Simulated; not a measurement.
Results of a calculation; reference values are marked as such.
Ionisation of the astatine ion At3+, [Hg] 6p2, to At4+, [Hg] 6p1, under several functionals. Scalar-relativistic Kohn-Sham, spin-unpolarised, spherical densities, finite nucleus; a radial shooting solver on a logarithmic mesh with Libxc functionals.

functional	E(At3+) (hartree)	Exc (hartree)	IE (eV)	-e(HOMO) (eV)	<r> HOMO (bohr)	IE error (eV)
SCAN	-22861.3439	-411.7050	37.295	32.458	2.251	-2.355
exchange-only r2SCAN	-22855.3962	-405.4979	35.890	31.222	2.266	-3.760
exchange-only B88	-22854.4444	-406.6255	36.187	31.354	2.272	-3.463
RPBE	-22858.4680	-410.7129	36.978	32.188	2.260	-2.672
Wu-Cohen GGA	-22856.4275	-408.6619	37.225	32.413	2.248	-2.425
HCTH/407	-22870.3789	-423.0669	37.275	32.479	2.250	-2.375
SOGGA	-22851.2633	-403.5199	37.054	32.255	2.251	-2.596
exchange-only PBE	-22852.7394	-404.9222	36.167	31.324	2.281	-3.483

NIST Atomic Spectra Database: 39.650 eV (semi-empirical). Closest: SCAN. The Delta-SCF values span 1.41 eV, the total energies 19.12 hartree. The highest occupied level is 6p. Spin polarisation and multiplet splitting are left out, so open shells lie too high by an amount that depends on their filling. Spin-orbit splitting is averaged out at the scalar-relativistic level.

Beside tabulated values, note that spin-unpolarised runs miss the spin-polarisation part of the exchange energy of open shells, and scalar-relativistic runs lack spin-orbit coupling.

Timing: 16 timed runs behind this took 0.15 to 0.25 s of wall time each (median 0.18 s), on one thread (processor not recorded).
